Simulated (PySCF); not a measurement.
## A small calculation by hand: chemical shift, span and skew from a shielding tensor

Al(OH)3(PH3) (AlH₆O₃P), SMILES P.[OH][Al]([OH])[OH] (of its parts, which are bonded in the computed structure), neutral, multiplicity 1. Atoms are numbered in the order given.

```xyz
11

Al     0.0000     0.0000     0.7012
O      1.6435    -0.4515     0.9236
H      1.8727    -1.3088     1.2855
O     -1.2128    -1.1976     0.9236
H     -2.0698    -0.9674     1.2855
O     -0.4308     1.6491     0.9236
H      0.1971     2.2762     1.2855
P      0.0000     0.0000    -1.8375
H      0.2296    -1.2180    -2.5254
H      0.9400     0.8078    -2.5254
H     -1.1696     0.4102    -2.5254
```

Geometry: PBE0-D3(BJ)/def2-SVP. The structure was generated by enumeration; whether it is a known compound was not checked. Other conformers were not sampled.

GIAO shieldings from PBE/pcSseg-1 (PySCF), non-relativistic, no solvent. The symmetric part of the tensor of P8 has the principal values 506.9, 541.7, 541.7 ppm. The same nucleus in PH3 has σ = 576.8 ppm at this level (PySCF, at its B3LYP-D3(BJ)/def2-TZVP geometry).

Task: Work out the isotropic shielding, the ³¹P shift against PH3, the span and the skew.

Result: 
σ(iso) = (σ11 + σ22 + σ33)/3 = 530.1 ppm. δ = σ(ref) − σ(iso) = 576.8 − (530.1) = 46.7 ppm.
Span Ω = σ33 − σ11 = 34.8 ppm. Skew κ = 3(σ(iso) − σ22)/Ω = -1.00, an axial tensor. Tumbling in solution averages the tensor to δ; in a static solid the shielding alone would spread this spin-1/2 line over Ω.
